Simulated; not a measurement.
Results of a calculation; reference values are marked as such.
No+, configuration [Rn] 5f14 7s1. Level of theory: scalar-relativistic Kohn-Sham, PBE, spin-polarised, spherical densities, finite nucleus; open shells are filled with parallel spins first (spin-orbit coupling, left out, can overturn this in heavy ions); Fermi nuclear charge, rms radius 5.9 fm (estimated from 0.836 A^(1/3) + 0.57 fm); hard spherical wall at 20 bohr (a radial shooting solver on a logarithmic mesh with Libxc functionals).

Radial electron density D(r) = 4 pi r^2 rho(r):

r (bohr)  D(r) (e/bohr)   spin D(r)
0.002828          106.9     0.00202
0.003292          118.9     0.00213
0.003863          130.7     0.00218
0.004533          140.9     0.00212
0.00532           148.4     0.00194
0.006243          152.6     0.00161
0.007326          152.8     0.00115
0.008598          149.3    0.000607
0.01009           143.2   0.0000628
0.01175           136.8   -0.000320
0.01378           132.4   -0.000417
0.01618           133.6  -0.0000454
0.01898           142.8    0.000844
0.02228           159.8     0.00210
0.02614           181.0     0.00329
0.03068           199.3     0.00383
0.036             207.1     0.00324
0.04191           201.1     0.00173
0.04918           184.1   0.0000926
0.05771           167.8  -0.0000812
0.06773           165.1     0.00200
0.07948           179.4     0.00490
0.09327           198.5     0.00519
0.1095            201.5    0.000674
0.1284            179.5    -0.00563
0.1495            148.9    -0.00710
0.1755            132.2    -0.00172
0.2059            140.5     0.00323
0.2416            152.9   -0.000208
0.2836            142.3    -0.00475
0.3328            107.4     0.00488
0.3905            72.44      0.0226
0.4583            56.66      0.0190
0.5335            55.58     -0.0115
0.6261            54.43     -0.0344
0.7347            46.56     -0.0111
0.8622            35.62      0.0343
1.012             26.30      0.0444
1.187             19.39     0.00741
1.393             13.78     -0.0212
1.635             8.978      0.0237
1.904             5.386       0.142
2.234             2.856       0.290
2.621             1.455       0.390
3.076            0.7741       0.401
3.61             0.4374       0.328
4.236            0.2401       0.214
4.972            0.1154       0.110
5.834           0.04495      0.0440
6.792           0.01420      0.0141
7.97           0.003022     0.00301
9.353         0.0004327    0.000432

D(r) has 5 maxima, at r = 0.00682, 0.0363, 0.103, 0.248, 0.564 bohr, and minima at 0.0146, 0.0640, 0.178, 0.500 bohr, inside which lie 1.81, 10.67, 30.23, 63.40 electrons.

Time and hardware: the calculation behind this needed 0.29 s of wall time on one thread (processor not recorded).
